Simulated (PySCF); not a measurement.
Isomers of C5H16N2Si, mass 132.108 u with the commonest isotopes. Method: PBE0/pcSseg-1 in PySCF (dipole) on a GFN2-xTB geometry, gas phase. One conformer each, none proved a minimum here; rigid rotors.

**Question.** Order these by rotational constant A, largest first.
A. `[CH3:1][CH2:2][C@@H:3]([CH3:4])[Si@H:5]([NH2:6])[NH:7][CH3:8]` with C1–C2–C3–C4 177°, C2–C3–Si5–N6 -52°, C3–Si5–N6–H 54° and -173°, C3–Si5–N7–C8 -64°
B. `[CH3:1][NH:2][C@@:3]([CH3:4])([CH2:5][NH2:6])[SiH2:7][CH3:8]` with C1–N2–C3–C4 -48°, N2–C3–C5–N6 73°, C3–C5–N6–H -63° and 178°, N2–C3–Si7–C8 -163°
C. `[CH3:1][CH2:2][N:3]([NH:4][SiH3:5])[CH:6]([CH3:7])[CH3:8]` with C1–C2–N3–N4 -70°, C2–N3–N4–Si5 138°, C2–N3–C6–C7 -74°

**Answer.** B (2367 MHz), A (2277 MHz), C (1825 MHz).

**Question.** Order these by dipole moment, largest first.
A. `[CH3:1][CH2:2][N:3]([NH:4][SiH3:5])[CH:6]([CH3:7])[CH3:8]` with C1–C2–N3–N4 -70°, C2–N3–N4–Si5 138°, C2–N3–C6–C7 -74°
B. `[CH3:1][NH:2][C@@:3]([CH3:4])([CH2:5][NH2:6])[SiH2:7][CH3:8]` with C1–N2–C3–C4 -48°, N2–C3–C5–N6 73°, C3–C5–N6–H -63° and 178°, N2–C3–Si7–C8 -163°
C. `[CH3:1][CH2:2][C@@H:3]([CH3:4])[Si@H:5]([NH2:6])[NH:7][CH3:8]` with C1–C2–C3–C4 177°, C2–C3–Si5–N6 -52°, C3–Si5–N6–H 54° and -173°, C3–Si5–N7–C8 -64°
D. `[CH3:1][N:2]([CH3:3])[NH:4][Si:5]([CH3:6])([CH3:7])[CH3:8]` with C1–N2–N4–Si5 -132°

**Answer.** B (1.96 D), A (1.53 D), D (1.18 D), C (0.38 D).

**Question.** Order these by rotational constant C, smallest first.
A. `[CH3:1][N:2]([CH3:3])[NH:4][Si:5]([CH3:6])([CH3:7])[CH3:8]` with C1–N2–N4–Si5 -132°
B. `[CH3:1][NH:2][C@@:3]([CH3:4])([CH2:5][NH2:6])[SiH2:7][CH3:8]` with C1–N2–C3–C4 -48°, N2–C3–C5–N6 73°, C3–C5–N6–H -63° and 178°, N2–C3–Si7–C8 -163°
C. `[CH3:1][CH2:2][C@@H:3]([CH3:4])[Si@H:5]([NH2:6])[NH:7][CH3:8]` with C1–C2–C3–C4 177°, C2–C3–Si5–N6 -52°, C3–Si5–N6–H 54° and -173°, C3–Si5–N7–C8 -64°

**Answer.** C (930.9 MHz), A (956.4 MHz), B (1063 MHz).

```json
{"SMILES": "CN[C@@](C)(CN)[SiH2]C", "point group": "C1", "Ia (u·Å²)": "213.49", "Ib (u·Å²)": "422.70", "Ic (u·Å²)": "475.22", "κ": "-0.80", "μa (D)": "1.35", "μb (D)": "0.82", "μc (D)": "1.15"}
{"SMILES": "CC[C@@H](C)[Si@H](N)NC", "point group": "C1", "Ia (u·Å²)": "221.95", "Ib (u·Å²)": "487.34", "Ic (u·Å²)": "542.87", "κ": "-0.84", "μa (D)": "0.08", "μb (D)": "0.11", "μc (D)": "0.36"}
{"SMILES": "CN(C)N[Si](C)(C)C", "point group": "C1", "Ia (u·Å²)": "220.78", "Ib (u·Å²)": "488.22", "Ic (u·Å²)": "528.42", "κ": "-0.88", "μa (D)": "0.75", "μb (D)": "0.40", "μc (D)": "0.82"}
{"SMILES": "CCN(N[SiH3])C(C)C", "point group": "C1", "Ia (u·Å²)": "276.85", "Ib (u·Å²)": "416.41", "Ic (u·Å²)": "551.57", "κ": "-0.35", "μa (D)": "1.19", "μb (D)": "0.32", "μc (D)": "0.91"}
```

Time and hardware: 4 timed runs behind this (PBE0/pcSseg-1 NMR shielding; inputs of 24 atoms) needed 84 s to 2.9 min of wall time each, on one thread of Arm Neoverse N1 (where recorded). Some hosts were shared with other jobs, which can slow a run.
